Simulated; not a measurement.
All-electron atom: Rn LXXII in [Ne] 3s2 3p3. All-electron calculation, Dirac Kohn-Sham, BLYP, spin-unpolarised, spherical densities, finite nucleus; open shells fill j = l - 1/2 first; Fermi nuclear charge, rms radius 5.6915 fm. Program: a radial shooting solver on a logarithmic mesh with Libxc functionals. Some entries of the table are withheld. Estimate them.

| orbital | occ. | eigenvalue (eV) | <r> (bohr) | <1/r> (bohr^-1) |
|---|---|---|---|---|
| 1s1/2 | 2 | -104685.8 | 0.01504 | 109.2 |
| 2s1/2 | 2 | -23966.73 | 0.06189 | 27.54 |
| 2p1/2 | 2 | -23375.98 | (1) | 27.45 |
| 2p3/2 | 4 | -20563.83 | (2) | 21.32 |
| 3s1/2 | 2 | -9623.658 | 0.1514 | 10.91 |
| 3p1/2 | 2 | (3) | 0.1413 | (4) |
| 3p3/2 | 1 | (5) | 0.1550 | (6) |

Answer. 
(1) 2p1/2 <r> (bohr): 0.05046
(2) 2p3/2 <r> (bohr): 0.05959
(3) 3p1/2 eigenvalue (eV): -9405.358
(4) 3p1/2 <1/r> (bohr^-1): 10.82
(5) 3p3/2 eigenvalue (eV): -8649.358
(6) 3p3/2 <1/r> (bohr^-1): 9.143

Run time: the run behind this took 0.05 s on one thread (processor not recorded).
